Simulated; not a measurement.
Reactions of `C=COBO`.

Calculated with an electronic-structure code (gas phase, PBE0-D4/def2-TZVP geometries, no zero-point term in ΔE). CCSD(T)/CBS is the MP2 limit (def2-TZVPP, def2-QZVPP) plus CCSD(T) − MP2 in def2-TZVPP, frozen cores. This one scheme is used for every species. Functionals use def2-TZVPP. For Ga, Ge outer-core shells are correlated without core-valence functions, which leaves a few kJ/mol of doubt a bond. Scalar relativity is left out up to krypton. One conformer a species, not always the lowest.

```json
{"reaction": "`C=COBO` + `C1=CN1` → `C=CN1C=C1` + `OBO`", "B2PLYP (kcal/mol)": "-8.4", "ωB97X-V (kcal/mol)": "-7.8", "PBE-D4 (kcal/mol)": "-8.7", "HF/CBS(def2) (kcal/mol)": "-6.5", "CCSD(T)/CBS(def2) (kcal/mol)": "-9.0"}
{"reaction": "`C=COBO` + `[CH3][Al]([SiH3])[SiH3]` → `O[BH][Al]([SiH3])[SiH3]` + `C=COC`", "B2PLYP (kcal/mol)": "56.8", "ωB97X-V (kcal/mol)": "55.0", "PBE-D4 (kcal/mol)": "52.7", "HF/CBS(def2) (kcal/mol)": "57.9", "CCSD(T)/CBS(def2) (kcal/mol)": "56.7"}
{"reaction": "`C=COBO` + `C[SiH2]C(=N)N` → `N=C(N)BO` + `C=CO[SiH2]C`", "B2PLYP (kcal/mol)": "3.1", "ωB97X-V (kcal/mol)": "3.2", "PBE-D4 (kcal/mol)": "4.7", "HF/CBS(def2) (kcal/mol)": "2.2", "CCSD(T)/CBS(def2) (kcal/mol)": "2.8"}
{"reaction": "`C=COBO` + `CN[SiH2]Cl` → `C=CN(C)[SiH2]Cl` + `OBO`", "B2PLYP (kcal/mol)": "-11.2", "ωB97X-V (kcal/mol)": "-11.0", "PBE-D4 (kcal/mol)": "-12.4", "HF/CBS(def2) (kcal/mol)": "-7.7", "CCSD(T)/CBS(def2) (kcal/mol)": "-12.2"}
{"reaction": "`C=COBO` + `OBOCO` → `C=COB(O)O` + `COBO`", "B2PLYP (kcal/mol)": "-44.4", "ωB97X-V (kcal/mol)": "-43.0", "PBE-D4 (kcal/mol)": "-42.2", "HF/CBS(def2) (kcal/mol)": "-46.0", "CCSD(T)/CBS(def2) (kcal/mol)": "-44.4"}
{"reaction": "`C=COBO` + `C#CN` → `NBO` + `C#COC=C`", "B2PLYP (kcal/mol)": "10.4", "ωB97X-V (kcal/mol)": "10.4", "PBE-D4 (kcal/mol)": "9.4", "HF/CBS(def2) (kcal/mol)": "12.6", "CCSD(T)/CBS(def2) (kcal/mol)": "10.4"}
{"reaction": "`C=COBO` + `C=[CH][GaH][GeH3]` → `O[BH][GaH][GeH3]` + `C=COC=C`", "B2PLYP (kcal/mol)": "48.1", "ωB97X-V (kcal/mol)": "46.5", "PBE-D4 (kcal/mol)": "42.8", "HF/CBS(def2) (kcal/mol)": "51.2", "CCSD(T)/CBS(def2) (kcal/mol)": "49.2"}
{"reaction": "`C=COBO` + `CC(C)CCO` → `OBCCO` + `C=COC(C)C`", "B2PLYP (kcal/mol)": "33.0", "ωB97X-V (kcal/mol)": "32.2", "PBE-D4 (kcal/mol)": "30.8", "HF/CBS(def2) (kcal/mol)": "34.4", "CCSD(T)/CBS(def2) (kcal/mol)": "33.6"}
```

Largest T1 diagnostic: 0.015, for `O[BH][Al]([SiH3])[SiH3]`.

Wall-clock times of runs on species here (6 to 18 atoms): PBE-D4/def2-TZVPP single point (24 runs), 0.6 to 25 s each on 2 to 4 threads, plus one NVIDIA H100 GPU for 4 of the runs; wB97X-V/def2-TZVPP single point (24 runs), 1.6 to 23 s each on 2 to 4 threads, plus one NVIDIA H100 GPU for 4 of the runs; CCSD(T)/def2-QZVPP single point (4 runs), 6.5 s to 2.9 min each on 2 threads, plus one NVIDIA H100 GPU for 3 of the runs; PBE0-D4/def2-TZVP vibrational analysis (15 runs), 15 s to 3.2 min each on 2 to 4 threads, plus one NVIDIA H100 GPU for 3 of the runs. They ran on various AMD EPYC, Arm Neoverse and Intel Xeon processors (where recorded). Some hosts and some GPUs were shared, so the times are rough. The program was a development build.
